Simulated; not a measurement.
Species: Pa2+. Configuration: [Hg] 5f2 6p5 6d1 7d1 (not the ground configuration).

Calculated with a radial shooting solver on a logarithmic mesh with Libxc functionals: scalar-relativistic Kohn-Sham, LDA (Slater exchange, Perdew-Wang correlation), spin-unpolarised, spherical densities, point nucleus.

Energy parts (hartree):
total: -27190.4016
kinetic: 31865.1371
electron-nucleus: -68686.7591
Hartree: 10079.6916
exchange-correlation: -448.4711

Orbitals (lengths in bohr, moments of r in powers of bohr):
orbital	occ.	eigenvalue (hartree)	<r>	<1/r>
1s	2	-4152.341	0.01387	120.6
2s	2	-773.7765	0.05825	28.39
2p	6	-645.2073	0.05414	23.81
3s	2	-195.1438	0.1503	10.47
3p	6	-159.3756	0.1543	9.178
3d	10	-127.8736	0.1403	8.529
4s	2	-49.86973	0.3260	4.564
4p	6	-38.18464	0.3509	4.021
4d	10	-26.27299	0.3644	3.632
4f	14	-13.57228	0.3623	3.287
5s	2	-11.56876	0.6813	2.051
5p	6	-7.97158	0.7677	1.769
5d	10	-4.15768	0.9061	1.459
5f	2	-0.79746	1.459	0.9044
6s	2	-2.40213	1.493	0.8818
6p	5	-1.51841	1.810	0.7133
6d	1	-0.68256	2.592	0.4889
7d	1	-0.27720	6.097	0.2080

The highest occupied level is 7d at -7.543 eV. The density falls to 0.001 e/bohr^3 at r = 4.19 bohr. Summed over all electrons, <r^2> = 96.88 bohr^2, which gives a Langevin (diamagnetic) susceptibility term of -76.7 x 10^-6 cm^3/mol.

The calculation behind this took 0.16 s on one thread (processor not recorded).
